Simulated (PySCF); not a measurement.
# How methods differ on the ionisation energy of Ac⁶⁵⁺

Ac⁶⁵⁺ [Ar] 3d6 (5D) → Ac⁶⁶⁺ [Ar] 3d5 (6S), as a difference of total energies. Calculation: PySCF 2.14, in an even-tempered Gaussian basis (17 s from 20 bohr⁻², ratio 2.5; 13 p from 26 bohr⁻², ratio 2.5; 7 d from 26 bohr⁻², ratio 2.5; 4 f from 96 bohr⁻², ratio 2.7; 3 g from 140 bohr⁻², ratio 2.7); the spin-free X2C one-electron Hamiltonian (Gaussian nucleus). Correlated levels: outer shells: [Ne] frozen; virtual orbitals above 40 to 60 times the deepest correlated orbital energy dropped. The calculations carry no spin-orbit coupling.

```tsv
method	ionisation energy (eV)
UHF	7482.5
PBE	7485.8
PBE0	7485.5
r2SCAN	7486.3
r2SCANh	7486.1
MP2 (outer shells)	7483.8
SCS-MP2 (outer shells)	7484.0
```

Task: Estimate what LDA gives.

Result: 7483.6 eV, closest to MP2 (outer shells) among the rows shown.

Task: Estimate what TPSS gives.

Result: 7485.3 eV, closest to PBE0 among the rows shown.

Spin-orbit coupling is strong in these open shells (close to jj coupling). The scalar numbers leave it out and a first-order estimate fails, so it can dominate the gap to the real levels.

Breit and QED terms and the two-electron picture change are absent.

For comparison: 7430 ± 30 eV (theoretical estimate listed by NIST; NIST Atomic Spectra Database, ionization energies).
